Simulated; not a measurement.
CH₄Cl₃GaO (`C[OH+][Ga-]([Cl])([Cl])[Cl]`), 10 atoms. Charge 0, multiplicity 1. Correlated methods include outer-core shells of Ga, which these sets cover unevenly. Scalar relativity is left out up to krypton. All runs use 4 threads of an Arm Neoverse V1 on a shared host. Correlated methods freeze the cores.

Problem. Give the basis size and wall time and peak host memory of each of these runs. RKS revPBE-D4/def2-TZVPP energy; direct RPA on PBE orbitals/def2-TZVPP energy; RHF-CCSD(T)/def2-SVP energy; RKS ωB97M-V/def2-QZVPP energy; RHF-MP2/def2-QZVPP energy; RKS r2SCAN-D4/def2-TZVPP energy and forces; RKS PBE0-D4/def2-QZVPP energy; RHF-MP2/def2-TZVPP energy; RKS ωB97M-V/def2-TZVPP energy and forces; RKS PBE0-D4/def2-SVP energy; RKS PBE0-D4/def2-TZVP frequencies; RKS HSE06 (plane-wave form)-D4/def2-TZVPP energy. (An estimate is asked.)

Solution. The program gave: Other jobs shared the machine, so times are rough.

```json
{"level": "RKS PBE0-D4/def2-SVP", "job": "energy", "functions": "134", "wall time": "2.2 s", "peak host memory (GiB)": "0.53"}
{"level": "RKS revPBE-D4/def2-TZVPP", "job": "energy", "functions": "292", "wall time": "3.4 s", "peak host memory (GiB)": "0.53"}
{"level": "RHF-MP2/def2-TZVPP", "job": "energy", "functions": "292", "wall time": "7 s", "peak host memory (GiB)": "0.9"}
{"level": "RKS HSE06 (plane-wave form)-D4/def2-TZVPP", "job": "energy", "functions": "292", "wall time": "7.5 s", "peak host memory (GiB)": "1.4"}
{"level": "RKS r2SCAN-D4/def2-TZVPP", "job": "energy and forces", "functions": "292", "wall time": "9 s", "peak host memory (GiB)": "0.56"}
{"level": "direct RPA on PBE orbitals/def2-TZVPP", "job": "energy", "functions": "292", "wall time": "9 s", "peak host memory (GiB)": "0.79"}
{"level": "RHF-CCSD(T)/def2-SVP", "job": "energy", "functions": "134", "wall time": "17 s", "peak host memory (GiB)": "0.81"}
{"level": "RKS PBE0-D4/def2-QZVPP", "job": "energy", "functions": "533", "wall time": "21 s", "peak host memory (GiB)": "3.3"}
{"level": "RKS ωB97M-V/def2-TZVPP", "job": "energy and forces", "functions": "292", "wall time": "22 s", "peak host memory (GiB)": "1.6"}
{"level": "RKS ωB97M-V/def2-QZVPP", "job": "energy", "functions": "533", "wall time": "40 s", "peak host memory (GiB)": "3.3"}
{"level": "RHF-MP2/def2-QZVPP", "job": "energy", "functions": "533", "wall time": "43 s", "peak host memory (GiB)": "4"}
{"level": "RKS PBE0-D4/def2-TZVP", "job": "frequencies", "functions": "245", "wall time": "5.6 min", "peak host memory (GiB)": "1"}
```
